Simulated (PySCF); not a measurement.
Ga(F)(OH)2(OH2) (FGaH4O3), SMILES O.[OH][Ga]([OH])[F] (of its parts, which are bonded in the computed structure), neutral, multiplicity 1. Atoms are numbered in the order given.

```xyz
9

Ga     0.1518    -0.1189    -0.1242
F      1.2455     1.2075     0.3295
O      0.6391    -1.7983     0.2430
H      1.4081    -1.8469     0.8252
O     -1.0379     0.2260    -1.4340
H     -1.1244    -0.4682    -2.0980
O     -1.2729     0.6652     1.2098
H     -1.9513     0.8750     0.5401
H     -0.8730     1.5141     1.4664
```
Charge 0, spin multiplicity 1.

Geometry: B3LYP-D3(BJ)/def2-SVP. One conformer was computed; it need not be the lowest.

Two levels are set side by side: PBE/pcSseg-1 (PySCF) and KT2/pcSseg-1 (PySCF). GIAO shifts against CFCl3 (¹⁹F), H2O (¹⁷O), TMS (¹H) at the same level; non-relativistic, no solvent, atoms listed together averaged. Differences are taken from unrounded values.

```tsv
quantity	KT2	PBE	PBE minus KT2
δ(¹⁹F) of F2 (ppm)	-215.7	-211.5	4.2
δ(¹⁷O) of O7 (ppm)	54.3	58.7	4.4
```

Rough cost on one machine, each run with all the roots and properties that it gave: KT2 against PBE within a factor of 2.
